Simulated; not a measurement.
Start from `CCS[SiH2]C` and change one atom or group to get `CBSCC`.

PBE0-D4/def2-TZVP geometries, multiplicity 1. Each molecule was computed in one conformer, which needn't be the lowest.

```
                                      property  `CCS[SiH2]C`
           LUMO energy (B3LYP/def2-TZVPP) / eV         -0.02
           HOMO energy (B3LYP/def2-TZVPP) / eV         -6.52
         LUMO energy (ωB97M-V/def2-TZVPP) / eV          1.89
         HOMO energy (ωB97M-V/def2-TZVPP) / eV         -8.95
           HOMO–LUMO gap (PBE/def2-TZVPP) / eV          4.90
size of the dipole moment (PBE/def2-TZVPP) / D          0.79
```

Problem. Give the same properties after the change, and the shifts. (Best estimate.)

Solution. Computed: 
```json
{"property": "LUMO energy (B3LYP/def2-TZVPP) / eV", "`CBSCC`": "-0.81", "shift": "-0.79"}
{"property": "HOMO energy (B3LYP/def2-TZVPP) / eV", "`CBSCC`": "-7.17", "shift": "-0.65"}
{"property": "LUMO energy (ωB97M-V/def2-TZVPP) / eV", "`CBSCC`": "1.30", "shift": "-0.59"}
{"property": "HOMO energy (ωB97M-V/def2-TZVPP) / eV", "`CBSCC`": "-9.59", "shift": "-0.64"}
{"property": "HOMO–LUMO gap (PBE/def2-TZVPP) / eV", "`CBSCC`": "4.72", "shift": "-0.18"}
{"property": "size of the dipole moment (PBE/def2-TZVPP) / D", "`CBSCC`": "1.19", "shift": "0.40"}
```

With PBE0 the HOMO falls by 0.65 eV and the LUMO falls by 0.83 eV, so the gap narrows by about 0.18 eV. PBE moves the HOMO by -0.71 eV and ωB97M-V by -0.64 eV. Dipoles are sizes alone; their direction can turn.

B3LYP here is the variant with VWN-RPA as its local correlation; programs differ in this.

Positive LUMOs are unbound, so they and the gaps depend on the basis.

Wall-clock times of runs on species here (14 to 15 atoms): PBE0-D4/def2-TZVPP single point (2 runs), 2.1 to 4.2 s each on 2 to 4 threads, plus one NVIDIA H100 GPU for one of the runs; wB97M-V/def2-TZVPP single point (2 runs), 6 to 16 s each on 2 to 4 threads, plus one NVIDIA H100 GPU for one of the runs; PBE0-D4/def2-TZVP relaxation (2 runs), 26 to 29 s each on 2 to 4 threads, plus one NVIDIA H100 GPU for one of the runs. They ran on AMD EPYC 7R13 or Arm Neoverse V1. The hosts and some GPUs were shared, and the program was a development build.
